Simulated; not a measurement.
Reactions of C$_{2}$H$_{3}$ClSe, SMILES `ClCC=[Se]`.

Computed with an electronic-structure code on PBE0-D4/def2-TZVP structures; ΔE is electronic, products minus reactants. CBS: MP2 limit from def2 TZ/QZ plus the TZ coupled-cluster correction, frozen cores. This one scheme is used for every species, atoms too. No spin–orbit coupling; open shells (•) take unrestricted orbitals. Spin–orbit coupling would lower the free atoms: a little for C, Cl; clearly for Se. For Br, Se outer-core shells are correlated without core-valence functions, so the limit isn't a true one: a few kJ/mol of doubt a bond, and 10 to 20 or more in all where bonds break to atoms. Scalar relativity is left out up to krypton. Each species was taken in one conformer, which may not be the lowest.

| reaction | CCSD(T)/def2-SVP (kJ/mol) | CCSD/CBS(def2) (kJ/mol) |
| --- | --- | --- |
| `ClCC=[Se]` + HBr → `[Se]=CBr` + `CCl` | 35 | 23 |
| `ClCC=[Se]` + H₂ → `CC=[Se]` + HCl | -100 | -94 |
| `ClCC=[Se]` + H–F → `FC=[Se]` + `CCl` | 25 | 41 |
| `ClCC=[Se]` → `ClC=[Se]` + `[CH2]` (triplet) | 414 | 426 |
| `ClCC=[Se]` + H–F → `FCC=[Se]` + HCl | 7 | 29 |
| `ClCC=[Se]` → 2 C• + Cl• + 3 H• + Se• | 2297 | 2388 |
| `ClCC=[Se]` + H–F → `FCCl` + `C=[Se]` | 51 | 66 |
| `ClCC=[Se]` + `CC` → `CCCCl` + `C=[Se]` | 7 | 9 |

Q: Give the CCSD(T)/CBS values in the same order. (Estimate.)

A: Computed: 20, -89, 41, 435, 33, 2446, 69, 10 kJ/mol.

Largest T1 diagnostic: 0.016, for `FC=[Se]`.

Wall-clock times of runs on species here (2 to 11 atoms): CCSD(T)/def2-SVP single point (16 runs), 0.1 to 9 s each; PBE0-D4/def2-TZVP relaxation (15 runs), 0.15 to 57 s each; PBE0-D4/def2-TZVP vibrational analysis (16 runs), 0.15 s to 5 min each. They ran on 2 to 4 threads of various AMD EPYC and Arm Neoverse processors (where recorded). Some hosts were shared, and the program was a development build.
